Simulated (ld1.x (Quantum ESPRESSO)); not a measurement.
# Pa (Z = 91): excitation energies, all-electron against TM semilocal

```json
{
  "Element": "protactinium",
  "Generator": "ld1.x (Quantum ESPRESSO) 7.5",
  "Type": "norm-conserving Troullier–Martins (semilocal form)",
  "Functional": "PBEsol",
  "Relativity": "scalar-relativistic",
  "Frozen core": "[Xe] 4f14 5d10",
  "Valence charge": "13",
  "Reference configuration": "5f2 6s2 6p6 6d1 7s2 7p0",
  "Partial waves": "6s (bound): rc 2.15 bohr; 6d (bound): rc 4.10 bohr; 5f (bound): rc 1.90 bohr; 6p (bound): rc 2.50 bohr",
  "Local potential": "the p channel",
  "Core correction": "a·sin(br)/r model core inside 1.20 bohr"
}
```

Occupied shells without a wave of their own: 7s. They enter only through the test configuration that unscreens the potential, and ld1.x also counts them in the model core charge.

Energies are relative to the spin-unpolarised reference configuration 5f2 6s2 6p6 6d1 7s2 7p0; without spin polarisation the order of configurations can differ from experiment. Not all tests gave a result: 2 of 7 tests not solved or not reliable. Left out of the table: 5f3 6s2 6p6 6d0 7s2 7p0 (solver errors, printed error +1.6 eV); 5f3 6s2 6p6 6d0 7s1 7p0 (solver errors, printed error -9.6 eV).

ld1.x takes every shell without a wave as core, so the model core holds the 7s electrons as well and exchange and correlation see them twice. This cancels in the reference configuration, but the file is broken for other ones, and its errors say nothing about a proper core correction.

```tsv
valence configuration	charge	ΔE all-electron (eV)	error AE − PS (meV)
5f2 6s2 6p6 6d1 7s1 7p0	+1	6.628	+186
5f2 6s2 6p6 6d1 7s0 7p0	+2	18.440	-472
5f2 6s2 6p6 6d0 7s0 7p0	+3	36.292	-331
5f2 6s2 6p6 6d2 7s0 7p0	+1	8.026	-897
5f1 6s2 6p6 6d1 7s2 7p0	+1	7.350	-426
```

These tests converged, but a pseudo level misses the all-electron one widely, so the file describes the atom poorly there or has found another state: 5f2 6s2 6p6 6d0 7s0 7p0: 5f by 2.3 eV; 5f2 6s2 6p6 6d2 7s0 7p0: 5f by 1.7 eV.

The potential misses its own reference levels by up to 1.4 eV, so it is not fit for use.

Time and hardware: the calculation behind this took 2.6 s of wall time on one thread (processor not recorded).
